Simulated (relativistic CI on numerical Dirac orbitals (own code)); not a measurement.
Energy levels of Md LXVII

Calculated at this level of theory: Dirac-Coulomb-Breit CI, separate exchange-only KLI orbitals for each configuration, model QED (radiative potential, 1s self-energy scaled to tabulated hydrogen-like ionisation energies), unscaled Slater integrals (own radial code, finite nucleus).

Configuration list (outside the closed core [Ar] 3d10): 4s2 4p5, 4s2 4p4 4d, 4s 4p6, 4s2 4p4 4f, 4s 4p5 4d, 4s 4p5 4f, 4s2 4p3 4d 4f, 4s 4p4 4d2, 4p6 4d, 4p6 4f, 4s 4p4 4f2, 4p5 4d2, 4p4 4d3, 4p4 4d2 4f. Double excitations out of closed p, d and f shells are left out; levels of such configurations are missing from the list, as are those of other unlisted configurations, and high levels can miss mixing partners.

The lowest level is 4s2 4p5 2P°_3/2, with 100 % of that term; Hund's rules for 4s2 4p5 give 2P° with J = 3/2, in agreement.

| No. | Configuration | Term | J | E (Ry) | % | Next component (%) | Landé g |
| --- | --- | --- | --- | --- | --- | --- | --- |
| 1 | 4s2 4p5 | 2P° | 3/2 | 0.0000 | 100 |  | 1.322 |
| 2 | 4p4(3P) 4d | 4D | 3/2 | 18.1632 | 34 | 33 2D | 1.181 |
| 3 | 4p4(3P) 4d | 4D | 5/2 | 18.5696 | 34 | 26 2F | 1.157 |
| 4 | 4p4(3P) 4d | 4P | 1/2 | 18.5980 | 52 | 26 2P | 1.759 |
| 5 | 4p4(3P) 4d | 2F | 7/2 | 18.7213 | 37 | 29 2G | 1.099 |
| 6 | 4p4(1S) 4d | 2D | 3/2 | 19.8013 | 66 | 18 4F | 0.822 |
| 7 | 4p4(1D) 4d | 2F | 7/2 | 25.5653 | 49 | 41 4D | 1.245 |
| 8 | 4p4(3P) 4d | 4F | 9/2 | 25.6940 | 67 | 32 2G | 1.251 |
| 9 | 4p4(3P) 4d | 2P | 1/2 | 26.2006 | 61 | 22 2S | 1.129 |
| 10 | 4p4(1S) 4d | 2D | 5/2 | 27.2211 | 55 | 22 4P | 1.205 |
| 11 | 4p4(3P) 4d | 2P | 3/2 | 27.9108 | 43 | 33 2D | 1.205 |
| 12 | 4p4(3P) 4d | 2D | 5/2 | 28.3341 | 62 | 18 4D | 1.191 |
| 13 | 4s2 4p5 | 2P° | 1/2 | 37.5652 | 99 |  | 0.648 |
| 14 | 4p4(1D) 4f | 2F° | 5/2 | 47.7488 | 43 | 39 4F° | 0.989 |
| 15 | 4p4(3P) 4f | 4D° | 3/2 | 47.9821 | 39 | 37 2D° | 0.878 |
| 16 | 4p4(3P) 4f | 4F° | 7/2 | 48.1611 | 36 | 28 2G° | 1.081 |
| 17 | 4p4(3P) 4f | 4D° | 1/2 | 48.2478 | 66 | 33 2P° | 0.214 |
| 18 | 4p4(3P) 4f | 2G° | 9/2 | 48.2950 | 38 | 31 2H° | 1.064 |
| 19 | 4p4(1S) 4f | 2F° | 5/2 | 49.3783 | 60 | 17 4G° | 0.902 |
| 20 | 4p4(1D) 4f | 2G° | 9/2 | 50.2356 | 49 | 40 4F° | 1.190 |
| 21 | 4p4(3P) 4f | 4G° | 11/2 | 50.3487 | 67 | 33 2H° | 1.203 |
| 22 | 4p4(3P) 4f | 2D° | 3/2 | 50.7250 | 50 | 31 2P° | 1.015 |
| 23 | 4p4(3P) 4f | 2F° | 7/2 | 51.0031 | 62 | 15 4F° | 1.130 |
| 24 | 4p4(1D) 4f | 2D° | 5/2 | 51.2859 | 48 | 31 2F° | 1.086 |
| 25 | 4s 4p6 | 2S | 1/2 | 51.2984 | 88 | 5 4s2 4p4 4d 2S | 1.982 |
| 26 | 4p4(1S) 4f | 2F° | 7/2 | 51.7913 | 61 | 18 4D° | 1.141 |
| 27 | 4p4(3P) 4d | 4D | 1/2 | 55.1530 | 80 | 15 2P | 0.184 |
| 28 | 4p4(3P) 4d | 4F | 3/2 | 55.7380 | 35 | 31 4D | 0.911 |
| 29 | 4p4(3P) 4d | 4F | 5/2 | 56.1040 | 49 | 37 2F | 0.976 |
| 30 | 4p4(1D) 4d | 2G | 7/2 | 56.2162 | 59 | 25 2F | 0.998 |
| 31 | 4p4(3P) 4d | 2D | 5/2 | 58.1185 | 44 | 29 2F | 1.121 |
| 32 | 4p4(1D) 4d | 2P | 3/2 | 58.2444 | 38 | 30 2D | 1.206 |
| 33 | 4p4(1D) 4d | 2P | 1/2 | 58.4026 | 33 | 29 2S | 1.733 |
| 34 | 4p4(3P) 4d | 4D | 7/2 | 62.7819 | 46 | 37 4F | 1.300 |
| 35 | 4p4(3P) 4d | 2P | 3/2 | 63.2112 | 50 | 20 4P | 1.299 |
| 36 | 4p4(3P) 4d | 2F | 5/2 | 63.4639 | 46 | 18 4P | 1.123 |
| 37 | 4p4(1D) 4d | 2G | 9/2 | 63.4938 | 67 | 32 4F | 1.172 |
| 38 | 4p4(1D) 4d | 2D | 5/2 | 63.7658 | 51 | 32 4P | 1.268 |
| 39 | 4p4(1D) 4d | 2F | 7/2 | 64.2323 | 73 | 15 4F | 1.144 |
| 40 | 4p3(2P°) 4d<3F°> 4f | 4I | 9/2 | 65.8199 | 29 | 28 2H | 0.900 |
| 41 | 4p3(2P°) 4d<3D°> 4f | 4H | 7/2 | 66.0235 | 33 | 25 2G | 0.864 |
| 42 | 4p4(3P) 4d | 2D | 3/2 | 66.0756 | 63 | 17 2P | 0.891 |
| 43 | 4p4(3P) 4d | 2P | 1/2 | 66.4859 | 62 | 33 2S | 1.145 |
| 44 | 4p3(2P°) 4d<3P°> 4f | 4G | 5/2 | 66.5687 | 50 | 21 2F | 0.612 |
| 45 | 4p3(2P°) 4d<3D°> 4f | 4D | 1/2 | 66.5951 | 43 | 33 2P | 0.353 |
| 46 | 4s2 4p3 4d 4f | 2D | 3/2 | 66.6135 | 25 | 24 4F | 0.929 |
| 47 | 4s2 4p3 4d 4f | 2F | 5/2 | 66.6462 | 24 | 19 4F | 0.995 |
| 48 | 4p3(2P°) 4d<1F°> 4f | 2I | 11/2 | 66.6513 | 25 | 18 4I | 0.986 |
| 49 | 4p3(2P°) 4d<1F°> 4f | 2G | 7/2 | 66.9300 | 23 | 20 2F | 1.012 |
| 50 | 4p3(2P°) 4d<3D°> 4f | 4G | 7/2 | 67.4318 | 24 | 23 2G | 0.950 |
| 51 | 4p3(2P°) 4d<3F°> 4f | 4G | 5/2 | 67.4329 | 30 | 24 2F | 0.871 |
| 52 | 4p3(2P°) 4d<3D°> 4f | 4F | 3/2 | 67.6301 | 42 | 24 2D | 0.611 |
| 53 | 4p3(2P°) 4d<1F°> 4f | 2H | 9/2 | 67.7557 | 24 | 19 2G | 1.020 |
| 54 | 4p3(2P°) 4d<1F°> 4f | 2D | 3/2 | 68.1725 | 23 | 18 4F | 1.079 |
| 55 | 4s2 4p3 4d 4f | 2D | 5/2 | 68.4039 | 21 | 17 2F | 1.188 |
| 56 | 4p3(2P°) 4d<3F°> 4f | 4P | 1/2 | 68.5642 | 34 | 23 2P | 1.722 |
| 57 | 4p3(2P°) 4d<1D°> 4f | 2H | 11/2 | 68.9941 | 25 | 23 4G | 1.138 |
| 58 | 4p3(2P°) 4d<1D°> 4f | 2G | 9/2 | 69.1618 | 23 | 19 4G | 1.126 |
| 59 | 4p3(2P°) 4d<3D°> 4f | 2G | 7/2 | 69.2011 | 22 | 21 2F | 1.057 |
| 60 | 4s 4p5 4d | 4P° | 1/2 | 69.4529 | 89 | 9 4D° | 2.365 |
| 61 | 4s2 4p3 4d 4f | 2D | 5/2 | 69.4986 | 20 | 19 2F | 1.076 |
| 62 | 4p3(2P°) 4d<1D°> 4f | 2P | 3/2 | 69.5240 | 22 | 22 4P | 1.314 |
| 63 | 4p3(2P°) 4d<1F°> 4f | 2G | 9/2 | 69.5926 | 25 | 21 4G | 1.110 |
| 64 | 4p3(2P°) 4d<3F°> 4f | 4I | 13/2 | 69.7163 | 26 | 21 2I | 1.109 |
| 65 | 4p3(2P°) 4d<3P°> 4f | 4G | 9/2 | 69.7556 | 20 | 20 4H | 1.091 |
| 66 | 4s2 4p3 4d 4f | 2F | 7/2 | 69.8133 | 24 | 21 4F | 1.182 |
| 67 | 4p3(2P°) 4d<1F°> 4f | 2H | 11/2 | 69.9240 | 26 | 22 4H | 1.055 |
| 68 | 4p3(2P°) 4d<3P°> 4f | 4D | 7/2 | 69.9340 | 31 | 17 2F | 1.278 |
| 69 | 4p3(2P°) 4d<3P°> 4f | 2D | 5/2 | 69.9414 | 21 | 21 2F | 1.158 |
| 70 | 4s 4p5 4d | 4P° | 3/2 | 70.1039 | 50 | 38 4D° | 1.411 |

Energies count from the lowest computed level; ° marks odd parity. Percentages are summed over parent terms; the parents shown are those of the largest component, closed shells are left out there, and <> holds an intermediate term.

The mean weight of the leading LS term, summed over parents, in these 70 levels is 45 %, and that of the leading jj configuration (from the same eigenvectors) 97 %, so jj coupling describes them better and the LS labels are nominal.

At this charge energies of transitions that change n are usually good to better than 1 %, and those within a shell (Δn = 0) to a few per cent.

LS names give the leading component of a level, which can be under half, so a name can repeat, a term be missing and a line seem to break the LS rules.

Time and hardware: the run behind this took 2.5 s on one thread of Arm Neoverse N1. The host was shared with other jobs, which can slow a run.
